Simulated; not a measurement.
All-electron atom: the radon ion Rn19+ in [Kr] 4d10 4f14 5s2 5p5. Method: Dirac Kohn-Sham, BLYP, spin-unpolarised, spherical densities, finite nucleus; open shells fill j = l - 1/2 first; Fermi nuclear charge, rms radius 5.6915 fm; computed with a radial shooting solver on a logarithmic mesh with Libxc functionals.

Normalised radial functions P(r) = r R(r) (large component), r in bohr:

```
   r/bohr * 4d5/2, o 4f7/2 (the largest magnitude, 1.76, reaches the edge; | marks zero, & curves that meet)
 0.001475                             &
   0.0022                             &
 0.003283                             &
 0.004897                             &
 0.007247                             &
  0.01081                             &
  0.01613                             o*
  0.02406                             o *
   0.0359                             o    *
  0.05355                             |o        *
  0.07925                             |  o           *
   0.1182                             |       o      *
   0.1764                             |*               o
   0.2631         *                   |                       o
   0.3925  *                          |                       o
   0.5809             *               |              o
   0.8667                         *   |    o
    1.293                             *o
    1.929                             &
```

4d5/2: eigenvalue -914.84 eV, 1 radial node at r = 0.181 bohr, <r> = 0.400 bohr, 90 % of the charge inside 0.592 bohr. 4f7/2: eigenvalue -620.66 eV, 0 radial nodes, <r> = 0.400 bohr, 90 % of the charge inside 0.623 bohr.

The run behind this took 0.13 s of wall time on one thread (processor not recorded).
